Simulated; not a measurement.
Neutral berkelium inside a hard spherical wall (all orbitals vanish at R), configuration held at [Rn] 5f9 7s2 and not refilled when levels cross. Calculated with a radial shooting solver on a logarithmic mesh with Libxc functionals: scalar-relativistic Kohn-Sham, PBE, spin-unpolarised, spherical densities, finite nucleus; Fermi nuclear charge, rms radius 5.82 fm (estimated from 0.836 A^(1/3) + 0.57 fm). Eigenvalues in eV, with the zero of energy where the potential of the charges vanishes at infinity; a dash marks a level that is unbound or too diffuse for the functional's potential to be trusted. A positive occupied level is held by the wall or, in an anion where self-interaction has pushed it up, behind a barrier. The pressure on the wall is -dE/dV.

| R (bohr) | E (hartree) | kinetic (hartree) | e(6s) | e(6p) | e(7s) | e(5f) | e(6d, empty) | e(7p, empty) | pressure (GPa) |
|---|---|---|---|---|---|---|---|---|---|
| free | -32048.1188 | 38540.850 | -54.274 | -23.757 | -3.930 | -3.602 | -0.907 | -0.898 | 0 |
| 20 | -32048.1188 | 38540.850 | -54.274 | -23.757 | -3.930 | -3.602 | -0.907 | -0.896 | < 0.0001 |
| 15 | -32048.1188 | 38540.850 | -54.272 | -23.755 | -3.929 | -3.600 | -0.902 | -0.871 | 0.000131 |
| 10 | -32048.1167 | 38540.871 | -54.143 | -23.628 | -3.822 | -3.474 | -0.742 | -0.455 | 0.0476 |
| 8 | -32048.1043 | 38540.962 | -53.715 | -23.207 | -3.409 | -3.053 | -0.271 | 0.540 | 0.508 |
| 7 | -32048.0809 | 38541.101 | -53.192 | -22.699 | -2.814 | -2.539 | 0.313 | 1.775 | 1.74 |
| 6 | -32048.0188 | 38541.416 | -52.247 | -21.800 | -1.509 | -1.604 | 1.426 | 4.263 | 6.42 |
| 5 | -32047.8401 | 38542.231 | -50.472 | -20.156 | 1.595 | 0.188 | 3.689 | 9.730 | 28.0 |
| 2.5 | -32038.6003 | 38579.847 | -20.473 | 12.585 | 90.024 | 33.859 | 52.295 | 127.78 | 6880 |
| 2 | -32020.9528 | 38643.634 | 15.558 | 58.682 | 208.11 | 69.913 | 116.57 | 267.24 | 36300 |

Run times: 10 timed runs behind this took 0.19 to 0.24 s of wall time each (median 0.21 s), on one thread (processor not recorded).
